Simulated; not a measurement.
Consider the cleavage of the Al–Si bond: `F[Si](F)(F)[AlH2]` + `C[SiH](N)Cl` → `C[SiH](Cl)[NH][AlH2]` + `F[SiH](F)F`.

Isolated molecules relaxed with PBE0-D4/def2-TZVP; ΔE leaves out vibrations. CBS: MP2 limit from def2 TZ/QZ plus the TZ coupled-cluster correction, frozen cores. Functionals use def2-TZVPP. B3LYP here is the variant with VWN-RPA as its local correlation; programs differ in this. One conformer a species, not always the lowest.

| level | ΔE (kJ/mol) | difference from CCSD(T)/CBS |
| --- | --- | --- |
| PBE-D4 | -96.0 | 23.2 |
| PBE0-D4 | -102.5 | 16.7 |
| B3LYP-D4 | -112.7 | 6.5 |
| ωB97X-V | -110.5 | 8.7 |
| ωB97M-V | -118.5 | 0.7 |
| B2PLYP | -119.1 | 0.1 |
| PBE | -93.9 | 25.3 |
| PBE0 | -100.6 | 18.6 |
| HF/def2-TZVPP | -123.5 | -4.3 |
| SCS-MP2/def2-TZVPP | -130.3 | -11.1 |
| CCSD/def2-TZVPP | -121.9 | -2.7 |
| CCSD(T)/def2-TZVPP | -122.4 | -3.2 |
| SCS-MP2/def2-QZVPP | -128.8 | -9.6 |
| HF/CBS(def2) | -124.8 | -5.6 |
| MP2/CBS(def2) | -129.2 | -10.0 |
| CCSD/CBS(def2) | -118.7 | 0.5 |
| CCSD(T)/CBS | -119.2 | 0 |

Largest T1 diagnostic among the species: 0.012.

The D4 term adds −3.2 kJ/mol with B3LYP and −1.9 kJ/mol with PBE0; it sums over pairs of atoms, weighted by their polarisabilities, and B3LYP, whose exchange is more repulsive, gets the larger term. From PBE to PBE0 (25 % exact exchange), in def2-TZVPP and without D4, ΔE moves by −6.8 kJ/mol.

CCSD(T)/CBS has its own doubt, a few kJ/mol and more with outer-core shells, so smaller differences from it don't rank the levels.

Wall times of runs on species here (5 to 12 atoms): PBE-D4/def2-TZVPP single point (4 runs), 1.4 to 3.9 s each on 2 to 4 threads; PBE0-D4/def2-TZVP vibrational analysis (3 runs), 37 s to 2 min each on 2 threads, plus one NVIDIA H100 GPU for one of the runs. They ran on AMD EPYC 7R13 or Arm Neoverse V1 (where recorded). Some hosts and some GPUs were shared, and the program was a development build.
